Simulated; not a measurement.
`CC1=CC(C)=[O+][B-](O)(O)O1`, 19 atoms. Charge 0, multiplicity 1. Hardware: A = 5 threads of an AMD EPYC 7R13 on a shared host; B = 5 threads of an AMD EPYC 7R13 on a shared host and a share of an NVIDIA H100 80 GB. Correlated methods freeze the cores.

(1) How many basis functions does each run have, and how long does it take? RKS SPW92 (LDA)/def2-TZVPP energy [B]; RKS ωB97M-V/def2-SVP energy [A]; RHF-CCSD(T)/def2-SVP energy [B]; RKS PBE0-D4/def2-QZVPP energy [B]; RKS PBE0-D4/def2-SVP energy [A]; RKS PBE0-D4/def2-TZVP relaxation (12 steps) [B]; RKS r2SCANh-D4/def2-TZVPP energy [B]; direct RPA on PBE orbitals/def2-TZVPP energy [B]; RKS CAM-B3LYP-D4/def2-TZVPP energy [B]; RHF-MP2/def2-QZVPP energy [B]; RKS revPBE-D4/def2-TZVPP energy [B]; RKS ωB97M-V/def2-QZVPP energy [B]. (An estimate is asked.)

Results:

(1) The calculation gave: Other jobs shared the machine, so times are rough.

| level | job | functions | wall time | peak host memory (GiB) |
| --- | --- | --- | --- | --- |
| RKS PBE0-D4/def2-SVP | energy [A] | 185 | 3.7 s | 0.73 |
| RHF-CCSD(T)/def2-SVP | energy [B] | 185 | 6.5 s | 0.81 |
| RKS ωB97M-V/def2-SVP | energy [A] | 185 | 9 s | 0.93 |
| RKS PBE0-D4/def2-QZVPP | energy [B] | 840 | 10 s | 1.4 |
| RKS revPBE-D4/def2-TZVPP | energy [B] | 436 | 11 s | 0.92 |
| RKS CAM-B3LYP-D4/def2-TZVPP | energy [B] | 436 | 12 s | 0.96 |
| RKS SPW92 (LDA)/def2-TZVPP | energy [B] | 436 | 12 s | 0.91 |
| RKS r2SCANh-D4/def2-TZVPP | energy [B] | 436 | 13 s | 0.95 |
| direct RPA on PBE orbitals/def2-TZVPP | energy [B] | 436 | 14 s | 2.1 |
| RKS ωB97M-V/def2-QZVPP | energy [B] | 840 | 15 s | 1.5 |
| RHF-MP2/def2-QZVPP | energy [B] | 840 | 15 s | 1.5 |
| RKS PBE0-D4/def2-TZVP | relaxation (12 steps) [B] | 364 | 55 s | 1 |
